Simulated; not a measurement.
All-electron atom: Mc in [Rn] 5f14 6d10 7s2 7p3 (a chosen configuration; the ground configuration is not known). All-electron calculation, Dirac Kohn-Sham, PBEsol, spin-unpolarised, spherical densities, point nucleus; open shells fill j = l - 1/2 first. Program: a radial shooting solver on a logarithmic mesh with Libxc functionals.

Normalised radial functions P(r) = r R(r) (large component), r in bohr:

r,6d5/2,7p3/2
0.001371,0.0000,0.0016
0.001622,0.0001,0.0021
0.001903,0.0001,0.0028
0.002233,0.0002,0.0037
0.002642,0.0003,0.0049
0.0031,0.0004,0.0063
0.003668,0.0007,0.0083
0.004304,0.0011,0.0107
0.005091,0.0017,0.0138
0.005975,0.0026,0.0175
0.007068,0.0041,0.0221
0.008294,0.0062,0.0274
0.009733,0.0093,0.0334
0.01151,0.0141,0.0403
0.01351,0.0207,0.0472
0.01598,0.0306,0.0540
0.01876,0.0437,0.0592
0.02219,0.0623,0.0619
0.02604,0.0854,0.0605
0.0308,0.1154,0.0528
0.03614,0.1488,0.0385
0.04242,0.1845,0.0169
0.05018,0.2190,-0.0122
0.05888,0.2413,-0.0423
0.06965,0.2424,-0.0694
0.08174,0.2113,-0.0825
0.09669,0.1365,-0.0746
0.1135,0.0258,-0.0426
0.1342,-0.1158,0.0117
0.1575,-0.2431,0.0681
0.1848,-0.3212,0.1069
0.2187,-0.3070,0.1057
0.2566,-0.1830,0.0557
0.3035,0.0402,-0.0334
0.3562,0.2758,-0.1172
0.4214,0.4499,-0.1576
0.4945,0.4664,-0.1225
0.585,0.2963,-0.0149
0.6865,-0.0060,0.1145
0.8056,-0.3607,0.2157
0.9529,-0.6865,0.2440
1.118,-0.8801,0.1803
1.323,-0.9335,0.0351
1.552,-0.8608,-0.1406
1.836,-0.7033,-0.3205
2.155,-0.5254,-0.4554
2.549,-0.3503,-0.5403
2.992,-0.2164,-0.5637
3.511,-0.1210,-0.5375
4.153,-0.0584,-0.4704
4.873,-0.0256,-0.3841
5.765,-0.0092,-0.2866
6.765,-0.0029,-0.2000
8.003,-0.0007,-0.1249
9.391,-0.0001,-0.0719
11.11,0.0000,-0.0353
13.04,0.0000,-0.0156

6d5/2: eigenvalue -17.506 eV, 3 radial nodes at r = 0.117, 0.295, 0.685 bohr, <r> = 1.53 bohr, 90 % of the charge inside 2.28 bohr. 7p3/2: eigenvalue -2.530 eV, 5 radial nodes at r = 0.0469, 0.130, 0.286, 0.596, 1.37 bohr, <r> = 3.82 bohr, 90 % of the charge inside 5.90 bohr.

Timing: the run behind this took 0.27 s on one thread (processor not recorded).
